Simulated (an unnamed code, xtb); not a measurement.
# C2H6SSi: 3 structures ranked

3 gas-phase structures of C2H6SSi, from a drawn sample of its isomers (lower ones may exist). Each was relaxed with GFN2-xTB:

A. `C=C([SiH3])S`, a singlet
B. `[SiH3]/C=C\S`, a singlet
C. `[SiH3]/C=C/S`, a singlet

Which do you expect lowest at r2SCAN-D4/def2-SVP, and how would the others follow?

Calculated order at r2SCAN-D4/def2-SVP: C (0.000), B (0.062), A (0.080) eV. Less than 1 kcal/mol parts B and A, so the order within that pair means little.

Energies above the lowest of each column, in eV; the last columns are at PBE0-D3(BJ)/def2-SVP geometries:

```
structure  GFN2-xTB  HF/STO-3G  r2SCAN-D4/def2-SVP  PBE0-D3(BJ)/def2-SVP  CCSD(T)/def2-SVP + ΔMP2/def2-TZVPP
        C     0.000      0.000               0.000                 0.000                               0.000
        B     0.112      0.112               0.062                 0.072                               0.078
        A     0.126      0.161               0.080                 0.075                               0.027
```

Every level run on C puts it lowest or level with the lowest. CCSD(T)/def2-SVP + ΔMP2/def2-TZVPP orders those it was run on as C (0.000), A (0.027), B (0.078) eV. Less than 1 kcal/mol parts C and A, so the order within that pair means little. Flexible structures stand in one conformer each, not always the lowest. ΔMP2 is the change of the MP2 energy from the smaller to the larger basis.

Programs: unnamed code, xtb 6.7.1.

Wall-clock times with 10 atoms in the input: unnamed code (19 runs), 0.16 s to 1.8 min each. They ran on 2 threads of Intel Xeon Platinum 8375C (Ice Lake). The times give a sense of scale. The hosts were shared, so the times are rough. The unnamed code was a development build.
